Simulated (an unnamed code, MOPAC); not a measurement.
Species: C4H5GeS, net charge 0, doublet state. SMILES: s1[c]([GeH3])c[c]c1

Atoms: Ge1, C2, C3, C4, C5, S6, H7, H8, H9, H10, H11. Bonds: Ge1-C2, Ge1-H7, Ge1-H8, Ge1-H9, C2-C3, C2-S6, C3-C4, C3-H10, C4-C5, C5-S6, C5-H11.

Bond lengths (Å) and angles (degrees) optimised at AM1 with MOPAC; PM3 with MOPAC; PM6 with MOPAC; PM7 with MOPAC; HF/6-31G* with LANL2DZ past Ar with the unnamed code; B3LYP/6-31G* with LANL2DZ past Ar with the unnamed code, each started from the B3LYP-D3(BJ)/def2-TZVP structure (unnamed code) of the last column. A row stands for all coordinates that are equal there; 13 of 25 kinds are shown. 6-31G* holds six Cartesian d functions.

| coordinate | AM1 | PM3 | PM6 | PM7 | HF/6-31G* with LANL2DZ past Ar | B3LYP/6-31G* with LANL2DZ past Ar | B3LYP-D3(BJ)/def2-TZVP |
|---|---|---|---|---|---|---|---|
| Ge1-C2 | 1.931 | 1.878 | 1.898 | 1.873 | 1.952 | 1.955 | 1.947 |
| Ge1-H7 | 1.543 | 1.516 | 1.526 | 1.522 | 1.533 | 1.545 | 1.537 |
| Ge1-H8 | 1.540 | 1.514 | 1.525 | 1.523 | 1.532 | 1.544 | 1.536 |
| C2-C3 | 1.389 | 1.377 | 1.365 | 1.366 | 1.372 | 1.380 | 1.377 |
| C2-S6 | 1.683 | 1.737 | 1.758 | 1.740 | 1.748 | 1.751 | 1.730 |
| C3-C4 | 1.406 | 1.408 | 1.414 | 1.407 | 1.418 | 1.415 | 1.407 |
| C3-H10 | 1.091 | 1.090 | 1.080 | 1.077 | 1.073 | 1.084 | 1.080 |
| C4-C5 | 1.357 | 1.353 | 1.328 | 1.329 | 1.356 | 1.349 | 1.345 |
| Ge1-C2-C3 | 124.4 | 124.4 | 129.6 | 128.2 | 126.1 | 126.4 | 126.5 |
| Ge1-C2-S6 | 123.7 | 123.0 | 119.5 | 119.9 | 123.2 | 123.0 | 122.7 |
| C3-C2-S6 | 111.9 | 112.6 | 110.8 | 111.9 | 110.7 | 110.6 | 110.8 |
| C2-C3-C4 | 108.0 | 108.4 | 108.3 | 107.9 | 111.7 | 110.9 | 110.5 |
| C2-S6-C5 | 94.7 | 92.4 | 94.0 | 93.3 | 92.5 | 92.8 | 93.2 |

Mean signed difference of all 11 bond lengths from B3LYP-D3(BJ)/def2-TZVP: AM1 -0.004 Å, PM3 -0.008 Å, PM6 -0.004 Å, PM7 -0.010 Å, HF/6-31G* with LANL2DZ past Ar 0.002 Å, B3LYP/6-31G* with LANL2DZ past Ar 0.008 Å.
